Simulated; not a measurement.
The numbers below are computed, except where a source is named.
Species: the thallium ion Tl4+. Configuration: [Xe] 4f14 5d7 5f2 (not the ground configuration).

Level of theory: Dirac Kohn-Sham, PBE, spin-unpolarised, spherical densities, point nucleus; open shells are shared between the two j in proportion to 2j + 1 (a radial shooting solver on a logarithmic mesh with Libxc functionals).

Energy parts (Ry):
part                        energy
total                  -40563.2948
kinetic                 47026.2439
electron-nucleus      -102189.8615
Hartree                 15359.6718
exchange-correlation     -759.3490

Orbitals (lengths in bohr, moments of r in powers of bohr):
orbital	occ.	eigenvalue (Ry)	<r^2>	<1/r>	<r>	small-component weight
1s1/2	2	-6287.977	0.0003686	99.55	0.01631	9.53e-02
2s1/2	2	-1122.305	0.005545	24.56	0.06805	2.19e-02
2p1/2	2	-1077.298	0.003911	24.49	0.05589	2.20e-02
2p3/2	4	-925.4451	0.005095	19.69	0.06468	1.94e-02
3s1/2	2	-271.2494	0.03596	9.007	0.1770	7.36e-03
3p1/2	2	-250.9995	0.03272	8.914	0.1674	7.30e-03
3p3/2	4	-217.2357	0.03909	7.659	0.1835	6.55e-03
3d3/2	4	-183.9140	0.02986	7.558	0.1595	6.44e-03
3d5/2	6	-176.7047	0.03159	7.277	0.1644	6.24e-03
4s1/2	2	-63.99412	0.1731	3.820	0.3914	2.52e-03
4p1/2	2	-55.27505	0.1759	3.709	0.3930	2.42e-03
4p3/2	4	-47.06434	0.2076	3.275	0.4273	2.13e-03
4d3/2	4	-32.85922	0.2168	3.076	0.4331	1.93e-03
4d5/2	6	-31.32701	0.2278	2.977	0.4442	1.86e-03
5s1/2	2	-13.92118	0.8472	1.586	0.8700	6.75e-04
4f5/2	6	-12.98408	0.2576	2.629	0.4633	1.50e-03
4f7/2	8	-12.64495	0.2647	2.591	0.4697	1.47e-03
5p1/2	2	-10.95933	0.9683	1.468	0.9277	5.93e-04
5p3/2	4	-9.41221	1.153	1.315	1.013	5.08e-04
5d3/2	2.8	-5.23307	1.723	1.063	1.228	3.45e-04
5d5/2	4.2	-5.03391	1.819	1.030	1.262	3.28e-04
6s1/2	0	-3.87210	4.373	0.6573	1.982	1.53e-04
6p1/2	0	-3.09211	5.545	0.5794	2.230	1.22e-04
6p3/2	0	-2.83044	6.463	0.5312	2.409	1.07e-04
6d3/2	0	-1.84575	11.08	0.4059	3.150	6.79e-05
6d5/2	0	-1.81387	11.47	0.3989	3.206	6.63e-05
5f5/2	0.857143	-1.66192	7.441	0.4973	2.525	7.95e-05
5f7/2	1.14286	-1.65299	7.568	0.4920	2.548	7.80e-05
6f5/2	0	-0.94175	31.07	0.2695	5.199	3.72e-05
6f7/2	0	-0.93762	31.36	0.2679	5.224	3.68e-05

The highest occupied level is 5f7/2 at -22.490 eV. The configuration is held as typed, so some empty levels lie below it. The density falls to 0.001 e/bohr^3 at r = 4.10 bohr. Summed over all electrons, <r^2> = 43.80 bohr^2, which gives a Langevin (diamagnetic) susceptibility term of -34.7 x 10^-6 cm^3/mol.

The calculation behind this needed 0.24 s on one thread (processor not recorded).
